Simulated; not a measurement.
Species: Cm IV. Configuration: [Rn] 5f6 6d1 (not the ground configuration). All-electron calculation, non-relativistic Kohn-Sham, PBEsol, spin-polarised, spherical densities, point nucleus; open shells are filled with parallel spins first (spin-orbit coupling, left out, can overturn this in heavy ions); relativity is left out, which matters for an element this heavy. Program: a radial shooting solver on a logarithmic mesh with Libxc functionals.

Unscreened Slater integrals over Kohn-Sham orbitals (hartree). They are taken over the spin-up orbitals.

integral,value
"F0(6d,6d)",0.40413
"F2(6d,6d)",0.21907
"F4(6d,6d)",0.14803
"F0(6d,5f)",0.49521
"F2(6d,5f)",0.16182
"F4(6d,5f)",0.084619
"G1(6d,5f)",0.072409
"G3(6d,5f)",0.060270
"G5(6d,5f)",0.047221
"F0(6d,6p)",0.45200
"F2(6d,6p)",0.23146
"G1(6d,6p)",0.27258
"G3(6d,6p)",0.17187
"F0(6d,6s)",0.46533
"G2(6d,6s)",0.18691
"F0(5f,5f)",0.84552
"F2(5f,5f)",0.42731
"F4(5f,5f)",0.28144
"F6(5f,5f)",0.20753
"F0(5f,6p)",0.61657
"F2(5f,6p)",0.25395
"G2(5f,6p)",0.13651
"G4(5f,6p)",0.10596
"F0(5f,6s)",0.66385
"G3(5f,6s)",0.14991
"F0(6p,6p)",0.53033
"F2(6p,6p)",0.29202
"F0(6p,6s)",0.55529
"G1(6p,6s)",0.38394
"F0(6s,6s)",0.58543

Derived for the open shells (J is the average intra-shell exchange parameter used in DFT+U). 5f: F4/F2 = 0.659, F6/F2 = 0.486, J = (286 F2 + 195 F4 + 250 F6)/6435 = 0.03558 hartree. 6d: Racah B = F2/49 - 5 F4/441 = 0.002792 hartree, C = 35 F4/441 = 0.01175 hartree, C/B = 4.21, F4/F2 = 0.676, J = (F2 + F4)/14 = 0.02622 hartree.

Cost: the run behind this took 0.36 s (wall time) on one thread (processor not recorded).
